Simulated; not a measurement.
Ionisation of neutral einsteinium, [Rn] 5f11 7s2, to [Rn] 5f11 7s1 as the strength of local exchange is varied. Calculated with a radial shooting solver on a logarithmic mesh with Libxc functionals: scalar-relativistic Kohn-Sham, Slater X-alpha exchange (alpha = 2/3 is LDA exchange), no correlation, spin-polarised, spherical densities, point nucleus; open shells are filled with parallel spins first (spin-orbit coupling, left out, can overturn this in heavy ions).

alpha  E(Es) (hartree)  exchange (hartree)  IE (eV)  -e of the level emptied (eV)  <r> of it (bohr)
0.652      -33792.5954           -502.1390    5.514                    3.211 (7s)             4.010
0.667      -33804.2603           -513.8810    5.580                    3.279 (7s)             3.993
0.679      -33813.5954           -523.2806    5.633                    3.334 (7s)             3.979
0.776      -33889.1549           -599.4588    6.078                    3.795 (7s)             3.873
0.783      -33894.6146           -604.9698    6.111                    3.829 (7s)             3.865

NIST Atomic Spectra Database: 6.368 eV (measured). The central value is not met in this range of alpha. Open shells are spherical and high-spin; term and fine-structure splittings are not resolved. Spin-orbit splitting is averaged out at the scalar-relativistic level.

Run times: 10 timed runs behind this took 0.36 to 0.38 s of wall time each (median 0.36 s), on one thread (processor not recorded).
